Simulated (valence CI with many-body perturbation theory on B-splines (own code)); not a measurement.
# Cf77+: magnetic and hyperfine properties of the levels

Computed by relativistic CI+MBPT: three valence electrons over a frozen Dirac-Fock core [Ar], radial functions for each j: 9 s, 9 p, 10 d, 8 f, 5 g, 3 h, 1 i, with the one-electron correlation potential Σ1, the two-electron term Σ2, the three-electron term Σ3, Breit, model QED; selected CI, second order for the rest (own B-spline code, finite nucleus).

The last digits are not significant, and no measured levels were compared; by estimate large intervals hold to a few tenths of a per cent, small ones and those within an open d or f shell to about a per cent. Only levels of the ground parity were solved; by the run's estimate the other parity begins above the list, which can be wrong where configurations are misplaced.

A/g_I is the dipole constant over the nuclear g factor μ/I (μ in nuclear magnetons, uniformly magnetised nucleus), B/Q the quadrupole constant per barn. Both hold the static response of the core; the bare values leave it out. Large factors of s and p1/2 electrons are usually good to 5 to 10 %; those of open d and f shells near neutrality can be off by tens of per cent, and small factors of p3/2, d and f electrons come from cancelling terms and can be off by a factor of two or in sign, in half-filled shells by more. B is blank for J = 1/2, where it vanishes, and for nearly pure S terms. Energies count from the lowest level.

Levels are named by their leading jj configuration (3d3/2^4 stands for four electrons in 3d with j = 3/2), which in mixed levels can hold well under half, so a name can repeat and another be missing. Letters in brackets count levels of one name in rising energy.

```tsv
Level	E (eV)	g	A/g_I (MHz)	A/g_I bare	B/Q (MHz/b)	B/Q bare
(3d3/2^3) J=3/2	0.00	0.751	301000	300000	-215000	-216000
(3d3/2^2 3d5/2) J=5/2 [a]	263.66	1.049	167000	169000	-118000	-119000
(3d3/2^2 3d5/2) J=3/2	272.15	1.133	134000	135000	-24700	-24700
(3d3/2^2 3d5/2) J=9/2	275.31	1.006	193000	194000	227000	227000
(3d3/2^2 3d5/2) J=7/2	277.51	1.014	187000	188000	98200	98100
(3d3/2^2 3d5/2) J=1/2	279.81	1.746	-148000	-142000		
(3d3/2^2 3d5/2) J=5/2 [b]	316.16	1.179	114000	117000	365000	366000
```

Run time: the run behind this took 32 s on one thread of Intel Xeon at 2.6 GHz (Ice Lake). The host was shared with other jobs.
